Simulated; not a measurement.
Relaxation of C2H6NSi (10 atoms, charge 1, multiplicity 1), to a largest force component of 0.015 eV/Å in at most 40 steps.

These are results of an electronic-structure code, RKS BHLYP/6-31G*, not measurements.

```xyz
10
Properties=species:S:1:pos:R:3
C -0.827 1.834 -0.966
Si 0.623 0.970 -1.145
C 1.915 1.605 -2.437
N 1.307 2.831 -3.026
H -1.177 2.720 -1.465
H 2.874 1.865 -1.989
H 2.101 0.885 -3.235
H 1.897 3.258 -3.754
H 0.384 2.599 -3.419
H 1.128 3.518 -2.281
```

Question: Where does it end, and by what steps?

Answer: The forces met the threshold. Limits of this set-up: the dipole of an ion depends on the origin. After 8 steps the energy has fallen by 2.342 eV; H5 moved furthest, 0.94 Å.

```
step  energy less start (eV)  largest force component (eV/Å)  accepted
   0                  0.0000                           5.401       yes
   1                 -1.2131                           2.997       yes
   2                 -2.0100                           2.219       yes
   3                 -2.1873                           1.578       yes
   4                 -2.2770                           0.980       yes
   5                 -2.3333                           0.440       yes
   6                 -2.3399                           0.197       yes
   7                 -2.3420                           0.025       yes
   8                 -2.3421                           0.006       yes
```

```xyz
10
Properties=species:S:1:pos:R:3
C -0.752 2.001 -1.131
Si 0.565 0.997 -1.144
C 1.864 1.623 -2.424
N 1.440 2.875 -3.148
H -1.718 2.336 -0.805
H 2.807 1.842 -1.935
H 2.050 0.867 -3.179
H 2.136 3.196 -3.822
H 0.565 2.721 -3.644
H 1.269 3.628 -2.486
```

Whether the end is a true minimum wasn't checked by a vibrational analysis.

Run time: 37 s on 1 thread of Arm Neoverse V1, with other jobs on the host, peak memory 0.15 GiB.
